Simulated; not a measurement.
A set of 12 reactions (ligand exchange), with CCSD(T)/CBS values in kJ/mol:

| reaction | ΔE |
| --- | --- |
| `[F][In]([F])[SeH]` + CH₃SH → `C[S][In]([F])[F]` + H₂Se | 27.1 |
| `OC[SiH2]Cl` + `O[SiH3]` → `OC[SiH2]O[SiH3]` + HCl | -14.4 |
| `C[SiH2][NH][SnH3]` + `CC(=O)O` → `CC(=O)[O][SnH3]` + `C[SiH2]N` | -40.7 |
| `O[BH][SnH2][F]` + HBr → `[F][SnH2][Br]` + `BO` | -100.0 |
| `B[SiH2]C#N` + `C=C(S)Cl` → `BSC(=C)Cl` + `N#C[SiH3]` | -119.2 |
| `NB(F)Cl` + H₂S → `NB(S)Cl` + H–F | 70.4 |
| `[SiH3]S[SiH2]S` + `[CH2]1[NH][AlH]1` → `[SiH3][N]1[CH2][AlH]1` + `S[SiH2]S` | -6.4 |
| `F[CH](F)[GaH2]` + `[SiH3]N[SiH3]` → `[SiH3][N]([SiH3])[GaH2]` + `FCF` | -112.3 |
| `O[SiH]([SiH3])[AlH][Cl]` + H–F → `O[SiH](F)[SiH3]` + `[AlH2][Cl]` | -144.8 |
| `B[CH]([GaH2])[SiH2]F` + `C[SeH]` → `C[Se][GaH2]` + `BC[SiH2]F` | -80.4 |
| `BB(Cl)OC` + `N=CO` → `BN=CO` + `COBCl` | -126.0 |
| `[SiH3]CC1C[SiH2]1` + `OCS` → `OCS[SiH3]` + `CC1C[SiH2]1` | -68.6 |

Gas-phase electronic energies from the program, PBE0-D4/def2-TZVP geometries. CCSD(T)/CBS is the MP2 limit (def2-TZVPP, def2-QZVPP) plus CCSD(T) − MP2 in def2-TZVPP, frozen cores. This one scheme is used for every species. Functionals use def2-TZVPP. B3LYP here is the variant with VWN-RPA as its local correlation; programs differ in this. Elements past krypton have def2 core potentials. For Br, Ga, In, Se, Sn outer-core shells are correlated without core-valence functions, which leaves a few kJ/mol of doubt a bond. Scalar relativity is left out up to krypton. One conformer a species, not always the lowest. Close contacts that the SMILES don't draw, and that count in the energies: Sn···O 2.65 Å in `CC(=O)[O][SnH3]`.

Question: Give the mean, mean absolute and largest difference (level minus CCSD(T)/CBS, kJ/mol) for: r2SCAN-D4, PBE0-D4, B3LYP-D4, B2PLYP, PBE, r2SCAN, PBE0, HF/def2-TZVPP, MP2/def2-TZVPP, HF/def2-QZVPP, MP2/def2-QZVPP, HF/CBS(def2), MP2/CBS(def2), CCSD/CBS(def2). (An estimate is asked.)

Answer: the program gave:
```
         level  mean  mean absolute  largest
     r2SCAN-D4  -0.3            5.2      8.4
       PBE0-D4   3.0            5.2     17.1
      B3LYP-D4  -0.7            4.2    -10.4
        B2PLYP  -2.0            5.6    -12.5
           PBE   4.1            9.2     20.4
        r2SCAN  -0.3            5.7      9.5
          PBE0   3.0            6.2     14.0
 HF/def2-TZVPP  -4.6           15.4    -38.1
MP2/def2-TZVPP  -2.5            3.8     -9.5
 HF/def2-QZVPP  -5.1           15.9    -40.7
MP2/def2-QZVPP  -2.9            3.8     -8.9
  HF/CBS(def2)  -5.2           16.0    -41.1
 MP2/CBS(def2)  -3.0            4.2     -8.8
CCSD/CBS(def2)   0.2            2.9     -5.4
```

The largest T1 diagnostic in the set is 0.016, for `CC(=O)[O][SnH3]` (customary mark 0.02).

CCSD(T)/CBS is a level of theory with its own doubt, and the functionals carry their triple-zeta basis error, so these figures describe this set and don't rank the functionals.

Wall times of runs on species here (2 to 15 atoms): PBE0-D4/def2-TZVPP single point (47 runs), 0.15 to 8 s each on 2 to 4 threads; B3LYP-D4/def2-TZVPP single point (47 runs), 0.25 to 12 s each on 2 to 4 threads; CCSD(T)/def2-QZVPP single point (15 runs), 0.75 s to 9.2 min each on 2 to 4 threads, plus one NVIDIA H100 GPU for 4 of the runs; MP2/def2-QZVPP single point (32 runs), 4.3 to 55 s each on 2 to 4 threads; CCSD(T)/def2-TZVPP single point (47 runs), 0.25 s to 22 min each on 2 to 4 threads, plus one NVIDIA H100 GPU for 4 of the runs; PBE0-D4/def2-TZVP vibrational analysis (42 runs), 1.2 s to 6 min each on 2 to 4 threads. They ran on various AMD EPYC, Arm Neoverse and Intel Xeon processors (where recorded). Some hosts and some GPUs were shared, and the program was a development build.
